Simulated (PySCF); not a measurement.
**Spinor energies of Cf⁷⁴⁺ (californium, charge +74)**

Start: [Ar] 3d6; 3d3/2 filled at m_j = -3/2, -1/2, +1/2, +3/2; 3d5/2 filled at m_j = +3/2, +5/2. Calculated with PySCF 2.14 in an even-tempered Gaussian basis (15 s from 28 bohr⁻², ratio 2.8; 13 p from 37 bohr⁻², ratio 2.8; 8 d from 37 bohr⁻², ratio 2.8; 3 f from 120 bohr⁻², ratio 3): generalised Hartree-Fock with the X2C-1e Hamiltonian and a Gaussian nucleus; one run each with spin-orbit coupling (SO) switched off, then screened by Boettger's factors.

| spinor shell | electrons | ε, spin-free (eV) | ε, screened SO (eV) | weight of nominal j (screened SO) | rms radius, screened SO (bohr) |
| --- | --- | --- | --- | --- | --- |
| 1s1/2 | 2 | -141647.6 | -141521.6 | 1.000 | 0.0138 |
| 2s1/2 | 2 | -31856.1 | -31811.4 | 1.000 | 0.0558 |
| 2p1/2 | 2 | -26989.1 | -30962.1 | 1.000 | 0.0465 |
| 2p3/2 | 4 | -26989.1 | -25633.7 | 1.000 | 0.0566 |
| 3s1/2 | 2 | -11969.3 | -11955.4 | 1.000 | 0.139 |
| 3p1/2 | 2 | -10581.9 | -11610.7 | 1.000 | 0.131 |
| 3d3/2 | 4 | -9610.7 | -9758.5 | 0.999 | 0.128 |
| 3d5/2 | 2 | -9610.7 | -9486.8 | 0.999 | 0.132 |

(1) Where does 3p3/2 lie, and what is the 3p spin-orbit splitting (screened SO)?

```csv
quantity,spin-free,screened SO
E (hartree),-26925.41980,-27066.74221
M_J,4,4
⟨J²⟩,20.000,20.001
⟨L²⟩,6.000,14.084
⟨S²⟩,6.000,2.764
```

Each row is a mean over spinors that exchange with the open shell spreads, by up to 52.756 eV (3p3/2).

Breit and QED terms are absent; they matter most for the inner s and p1/2 levels.

Densities and radii are taken from the X2C orbitals without a picture-change correction, which distorts them close to the nucleus.

Without spin-orbit coupling the j labels of p, d and f shells carry no meaning; the spin-free column gives the mean over the occupied spinors of each nl shell.

Results:

(1) At -10217.4 eV, 1393.3 eV above 3p1/2.

Cost: of two timed runs behind this, the shorter took 7 s of wall time and the longer 15 s, on one thread of Arm Neoverse V1. The hosts were shared, so the times are rough. Work shared with other runs, such as the integrals, isn't counted.
